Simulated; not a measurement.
Pulling on the Ge1–H2 bond in GeH4 (SMILES [GeH4]) (multiplicity 1 held, fragments rigid). Energies count from the point at 1.536 Å.
Geometry at that point (charge 0, multiplicity 1):
```xyz
5

Ge     0.00000     0.00000     0.00000
H     -0.61591    -0.88212    -1.09605
H      0.57332    -0.89073     1.11207
H     -1.08236     0.91831     0.58651
H      1.12495     0.85454    -0.60253
```

R- and RO- levels are restricted; in cc, def2 and unpolarised 6-31G sets they are followed outwards from rest. Unrestricted levels (U-) break spin symmetry where that is lower. Full CI gives the lowest state of the spin. Curves can end on different states.

Correlated levels freeze the cores. Filled d and f shells under p-block atoms count as core.

The values were computed with an electronic-structure code (Gaussian basis) for Hartree–Fock, density functionals and correlated methods. Values without a source in brackets are computed.

The comparison value is 320.8 kJ/mol (FCI/6-31G). Full CI is exact for the correlated electrons in its own basis alone.

Problem. Order these levels by the size of their error in the energy at R = 4.915 Å, against full CI in the same basis, smallest first: R-CCSD(T)/6-31G, R-HF/6-31G, U-HF/6-31G, U-CCSD(T)/6-31G, R-CCSD/6-31G. Give each level's value less the comparison value.

Solution. U-CCSD(T)/6-31G (0.0 kJ/mol), R-CCSD(T)/6-31G (-14.2 kJ/mol), R-CCSD/6-31G (18.1 kJ/mol), U-HF/6-31G (-43.7 kJ/mol), R-HF/6-31G (382.2 kJ/mol)

This far out, restricted coupled cluster fails because one closed-shell determinant cannot describe the broken bond: R-CCSD ends too high and R-CCSD(T) falls below full CI, so neither gives the bond's true energy in this basis.

Doubts at one or more of the structures used: other coupled-cluster roots lie near (R-CCSD(T)/6-31G, R-CCSD/6-31G); T1 above 0.05 (R-CCSD(T)/6-31G, R-CCSD/6-31G); a restricted determinant that unrestricted orbitals would lower (R-CCSD(T)/6-31G, R-HF/6-31G, R-CCSD/6-31G); a spin-contaminated determinant (U-HF/6-31G, U-CCSD(T)/6-31G).

The program is a first-principles code.
